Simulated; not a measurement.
Es40+, 59 electrons, occupied as [Ar] 3d10 4s2 4p5.75 4d10 4f13 5f0.25 (fractional occupations, a model configuration). All-electron calculation, scalar-relativistic Kohn-Sham, r2SCAN, spin-polarised, spherical densities, finite nucleus; open shells are filled with parallel spins first (spin-orbit coupling, left out, can overturn this in heavy ions); meta-GGA in the generalised Kohn-Sham scheme; Fermi nuclear charge, rms radius 5.85 fm (estimated from 0.836 A^(1/3) + 0.57 fm). Program: a radial shooting solver on a logarithmic mesh with Libxc functionals.

Unscreened Slater integrals over Kohn-Sham orbitals (eV). They are taken over the spin-up orbitals. Empty in this configuration: 5s.

integral,value
"F0(5f,5f)",39.656
"F2(5f,5f)",20.416
"F4(5f,5f)",14.032
"F6(5f,5f)",10.669
"F0(5f,4f)",49.786
"F2(5f,4f)",16.160
"F4(5f,4f)",8.3568
"F6(5f,4f)",5.4688
"G0(5f,4f)",4.6521
"G2(5f,4f)",6.3989
"G4(5f,4f)",5.1966
"G6(5f,4f)",4.1414
"F0(5f,4d)",48.984
"F2(5f,4d)",15.759
"F4(5f,4d)",7.8079
"G1(5f,4d)",3.1976
"G3(5f,4d)",3.6645
"G5(5f,4d)",3.2134
"F0(5f,4p)",49.166
"F2(5f,4p)",15.547
"G2(5f,4p)",2.9714
"G4(5f,4p)",2.9492
"F0(5f,5s)",42.613
"G3(5f,5s)",15.970
"F0(4f,4f)",84.110
"F2(4f,4f)",44.454
"F4(4f,4f)",28.982
"F6(4f,4f)",21.195
"F0(4f,4d)",80.814
"F2(4f,4d)",40.352
"F4(4f,4d)",26.218
"G1(4f,4d)",42.426
"G3(4f,4d)",28.921
"G5(4f,4d)",21.142
"F0(4f,4p)",81.680
"F2(4f,4p)",41.388
"G2(4f,4p)",33.723
"G4(4f,4p)",24.497
"F0(4f,5s)",55.979
"G3(4f,5s)",6.4124
"F0(4d,4d)",79.122
"F2(4d,4d)",40.399
"F4(4d,4d)",27.414
"F0(4d,4p)",79.829
"F2(4d,4p)",40.987
"G1(4d,4p)",51.424
"G3(4d,4p)",32.739
"F0(4d,5s)",55.419
"G2(4d,5s)",6.8844
"F0(4p,4p)",80.744
"F2(4p,4p)",42.088
"F0(4p,5s)",55.670
"G1(4p,5s)",5.7565
"F0(5s,5s)",46.822

Derived for the open shells (J is the average intra-shell exchange parameter used in DFT+U). 4p: J = F2/5 = 8.418 eV. 4f: F4/F2 = 0.652, F6/F2 = 0.477, J = (286 F2 + 195 F4 + 250 F6)/6435 = 3.677 eV. 5f: F4/F2 = 0.687, F6/F2 = 0.523, J = (286 F2 + 195 F4 + 250 F6)/6435 = 1.747 eV.

The run behind this took 0.23 s (wall time) on one thread (processor not recorded).
